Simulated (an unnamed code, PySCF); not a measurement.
H2BrFGaN (SMILES [NH2][Ga]([F])[Br]), singlet, geometry from GFN2-xTB (such geometries of metal compounds can be far from the true shape), with bond 2-1 at 1.4 times its length. Base run: CASSCF(2,4)/STO-3G in PySCF.

PySCF was given this input:
```python
from pyscf import gto, scf, mcscf
import numpy

mol = gto.Mole()
mol.atom = '''
    Ga    0.21503937    0.28069249   -0.64392644
    F     2.52013675   -0.14103588   -1.35428923
    Br   -0.45103300   -0.61048521    1.32634230
    N    -0.77436020    1.42229545   -1.68199052
    H    -1.78306188    1.32089013   -1.69982567
    H    -0.43031950    1.57343516   -2.62454559
'''
mol.basis = 'sto-3g'
mol.verbose = 4
mol.build()

mf = scf.RHF(mol)
mf.kernel()
mc = mcscf.CASSCF(mf, 4, 2)
mc.fix_spin_(ss=0.0)
mc.kernel()
occ = numpy.linalg.eigvalsh(mc.fcisolver.make_rdm1(mc.ci, mc.ncas, mc.nelecas))[::-1]
ss = mc.fcisolver.spin_square(mc.ci, mc.ncas, mc.nelecas)[0]
print('natural occupations', occ.round(4), ' <S^2>', round(ss, 4))
```

Programs used: unnamed code, PySCF; a row that names a program was run with it.

Each row names what was changed in the base input (with any setting that the change needs).

```json
[
 {"change": "base", "ΔE vs base (mEh)": "0.000", "natural occupations": "1.25 0.75 0.00 0.00", "<S^2> of the state": "0.00"},
 {"change": "active space = 2 electrons, 3 orbitals", "ΔE vs base (mEh)": "0.000", "natural occupations": "1.25 0.75 0.00", "<S^2> of the state": "0.00"},
 {"change": "conv_tol = 1e-5", "ΔE vs base (mEh)": "0.002", "natural occupations": "1.25 0.75 0.00 0.00", "<S^2> of the state": "0.00"},
 {"change": "code = unnamed; correction = SC-NEVPT2, all electrons", "ΔE vs base (mEh)": "(withheld)", "natural occupations": "-", "<S^2> of the state": "-"},
 {"change": "state_average = 2 states", "ΔE vs base (mEh)": "29.566", "natural occupations": "-", "<S^2> of the state": "-"},
 {"change": "active space = 10 electrons, 9 orbitals", "ΔE vs base (mEh)": "-66.149", "natural occupations": "1.98 1.98 1.95 1.90 1.36 0.65 0.11 0.05 0.03", "<S^2> of the state": "0.00"},
 {"change": "correction = SC-NEVPT2", "ΔE vs base (mEh)": "(withheld)", "natural occupations": "1.25 0.75 0.00 0.00", "<S^2> of the state": "0.00"},
 {"change": "active space = 8 electrons, 9 orbitals", "ΔE vs base (mEh)": "-65.465", "natural occupations": "1.98 1.96 1.94 1.28 0.72 0.06 0.03 0.02 0.00", "<S^2> of the state": "0.00"},
 {"change": "orbitals = fixed (CASCI); correction = SC-NEVPT2", "ΔE vs base (mEh)": "-57.464", "natural occupations": "1.84 0.16 0.00 0.00", "<S^2> of the state": "0.00"},
 {"change": "active space = 6 electrons, 5 orbitals", "ΔE vs base (mEh)": "(withheld)", "natural occupations": "(withheld)", "<S^2> of the state": "0.00"},
 {"change": "solver = newton", "ΔE vs base (mEh)": "-0.023", "natural occupations": "1.25 0.75 0.00 0.00", "<S^2> of the state": "0.00"}
]
```

Question: What belongs in the gaps?

Answer: 
- code = unnamed; correction = SC-NEVPT2, all electrons, ΔE vs base (mEh): -59.008
- correction = SC-NEVPT2, ΔE vs base (mEh): -92.837
- active space = 6 electrons, 5 orbitals, ΔE vs base (mEh): -22.295
- active space = 6 electrons, 5 orbitals, natural occupations: 1.99 1.87 1.38 0.63 0.14

Active orbitals are taken around the Fermi level unless the row says otherwise; CASSCF can end in different local minima, and two programs can end on different orbitals. State-averaged rows give the lowest state.

The unnamed code warned in this series: the state or the total is in doubt.
